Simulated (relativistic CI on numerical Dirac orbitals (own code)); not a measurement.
# Inner-shell lines of Br6+

These numbers are calculated, not measured: Dirac-Coulomb-Breit CI, separate exchange-only KLI orbitals for each configuration, a model potential for QED, unscaled Slater integrals (own radial code, finite nucleus).

CI space (outside the closed core 2s2 2p6 3s2 3p6 3d10): 1s2 4s, 1s 4s 4p, 1s 4s 5p, 1s 4p 5p, 1s2 4p, 1s 4p2. Levels of other configurations are missing.

The table holds the strongest lines. The upper levels have an inner-shell vacancy. Auger decay, open to those above the ionisation limit, is not computed, and radiative decays to configurations outside the model are missing too. Absolute energies can be off by a few tenths of a per cent, and with unscaled integrals term splittings come out 10 to 25 % too wide, so close lines can change order. LS names give the leading component, which can be well under half, for lower levels too. Brackets number the levels in order of energy.

| E (eV) | Upper | Lower | A (s⁻¹) | gA (s⁻¹) |
| --- | --- | --- | --- | --- |
| 13487.6 | 1s 4s 4p 2P°_1/2 [7] | 1s2 4s 2S_1/2 [1] | 1.94e+13 | 3.88e+13 |
| 13488.3 | 1s 4s 4p 2P°_3/2 [8] | 1s2 4s 2S_1/2 [1] | 2.09e+13 | 8.35e+13 |
| 13489.8 | 1s 4p2 2P_1/2 [14] | 1s2 4p 2P°_3/2 [3] | 1.11e+13 | 2.22e+13 |
| 13490.4 | 1s 4p2 2P_3/2 [15] | 1s2 4p 2P°_3/2 [3] | 2.41e+13 | 9.63e+13 |
| 13490.7 | 1s 4p2 2P_1/2 [14] | 1s2 4p 2P°_1/2 [2] | 2.61e+13 | 5.21e+13 |
| 13491.3 | 1s 4p2 2P_3/2 [15] | 1s2 4p 2P°_1/2 [2] | 1.19e+13 | 4.76e+13 |
| 13491.9 | 1s 4p2 2D_5/2 [16] | 1s2 4p 2P°_3/2 [3] | 1.25e+13 | 7.53e+13 |
| 13492.1 | 1s 4p2 2D_3/2 [17] | 1s2 4p 2P°_3/2 [3] | 9.94e+12 | 3.98e+13 |
| 13493.0 | 1s 4p2 2D_3/2 [17] | 1s2 4p 2P°_1/2 [2] | 5.61e+12 | 2.24e+13 |
| 13495.0 | 1s 4s 4p 2P°_3/2 [9] | 1s2 4s 2S_1/2 [1] | 5.18e+12 | 2.07e+13 |
| 13495.0 | 1s 4s 4p 2P°_1/2 [10] | 1s2 4s 2S_1/2 [1] | 7.07e+12 | 1.41e+13 |
| 13495.1 | 1s 4p2 2S_1/2 [18] | 1s2 4p 2P°_3/2 [3] | 1.08e+13 | 2.16e+13 |
| 13533.6 | 1s 4s 5p 2P°_1/2 [22] | 1s2 4s 2S_1/2 [1] | 9.47e+12 | 1.89e+13 |
| 13533.6 | 1s 4s 5p 2P°_3/2 [23] | 1s2 4s 2S_1/2 [1] | 9.20e+12 | 3.68e+13 |
| 13534.0 | 1s 4p 5p 4P_3/2 [33] | 1s2 4p 2P°_3/2 [3] | 2.12e+12 | 8.49e+12 |
| 13534.5 | 1s 4p 5p 2D_3/2 [31] | 1s2 4p 2P°_1/2 [2] | 6.62e+12 | 2.65e+13 |
| 13534.6 | 1s 4p 5p 2D_5/2 [37] | 1s2 4p 2P°_3/2 [3] | 7.84e+12 | 4.71e+13 |
| 13534.9 | 1s 4p 5p 2P_3/2 [39] | 1s2 4p 2P°_3/2 [3] | 4.60e+12 | 1.84e+13 |
| 13535.1 | 1s 4p 5p 2S_1/2 [40] | 1s2 4p 2P°_3/2 [3] | 7.71e+12 | 1.54e+13 |
| 13535.6 | 1s 4p 5p 2D_5/2 [41] | 1s2 4p 2P°_3/2 [3] | 2.10e+12 | 1.26e+13 |

The run behind this took 0.44 s (wall time) on one thread (processor not recorded).
